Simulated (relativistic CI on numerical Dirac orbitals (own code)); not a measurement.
# Inner-shell lines of Rf LXXXVII

These numbers are calculated, not measured: Dirac-Coulomb-Breit CI, orbitals from a KLI potential per configuration, model QED (radiative potential, 1s self-energy scaled to tabulated hydrogen-like ionisation energies), unscaled Slater integrals (own radial code, finite nucleus).

Configuration list (outside the closed core 1s2 2s2 3s2 3p6): 2p⁶, 2p⁵3d, 2p⁵4s, 2p⁵4d. Levels of other configurations are missing.

The table holds the strongest lines. The upper levels have an inner-shell vacancy. Auger decay, open to those above the ionisation limit, is not computed, and radiative decays to configurations outside the model are missing too. Absolute energies can be off by a few tenths of a per cent, so close lines can change order. LS names give the leading component, which can be well under half, for lower levels too. Brackets number the levels in order of energy.

| E (eV) | Upper | Lower | A (s⁻¹) | gA (s⁻¹) |
| --- | --- | --- | --- | --- |
| 18242.7 | 2p⁵3d ³P°1 [4] | 2p⁶ ¹S0 [1] | 7.71e+14 | 2.31e+15 |
| 18680.3 | 2p⁵3d ¹P°1 [9] | 2p⁶ ¹S0 [1] | 1.05e+16 | 3.16e+16 |
| 22920.3 | 2p⁵4s ¹P°1 [11] | 2p⁶ ¹S0 [1] | 2.83e+14 | 8.50e+14 |
| 23994.9 | 2p⁵4d ³P°1 [14] | 2p⁶ ¹S0 [1] | 2.52e+14 | 7.57e+14 |
| 24166.4 | 2p⁵4d ¹P°1 [19] | 2p⁶ ¹S0 [1] | 3.42e+15 | 1.03e+16 |
| 25475.1 | 2p⁵3d ³D°1 [21] | 2p⁶ ¹S0 [1] | 7.40e+15 | 2.22e+16 |
| 30130.6 | 2p⁵4s ³P°1 [25] | 2p⁶ ¹S0 [1] | 7.67e+13 | 2.30e+14 |
| 31218.3 | 2p⁵4d ³D°1 [27] | 2p⁶ ¹S0 [1] | 2.74e+15 | 8.22e+15 |

Cost: the run behind this needed 0.27 s of wall time on one thread (processor not recorded).
